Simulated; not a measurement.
Values are calculated unless marked as measured or tabulated.
Correlation energies from several functionals, in hartree. Species: Am [Rn] 5f7 7s2; Ru3+ [Kr] 4d5; N3+ [He] 2s2. Code: a radial shooting solver on a logarithmic mesh with Libxc functionals. Model: non-relativistic Kohn-Sham, LDA (Slater exchange, Perdew-Wang correlation), spin-polarised, spherical densities, point nucleus. Every spin shell is full or empty, so the densities are truly spherical. Functionals are evaluated on that one density, not self-consistently.

| functional | Am | Ru3+ | N3+ |
|---|---|---|---|
| PW92 | -10.017 | -3.9144 | -0.29172 |
| VWN5 | -10.057 | -3.9326 | -0.29302 |
| PZ | -10.021 | -3.9059 | -0.29130 |
| Wigner | -5.0438 | -2.1031 | -0.20350 |
| Chachiyo | -9.9057 | -3.8571 | -0.28579 |
| PBEsol | -6.6656 | -2.4237 | -0.12178 |
| P86 | -6.7017 | -2.4159 | -0.11413 |
| OP (B88) | -5.0648 | -1.9855 | -0.12844 |
| TPSS | -5.9690 | -2.1345 | -0.10041 |
| SCAN | -6.0435 | -2.1217 | -0.099936 |
| r2SCAN | -6.0554 | -2.1371 | -0.10025 |
| Tao-Mo | -5.8548 | -2.0528 | -0.077045 |

Run times: 3 timed runs behind this took 0.12 to 0.49 s of wall time each, on one thread (processor not recorded).
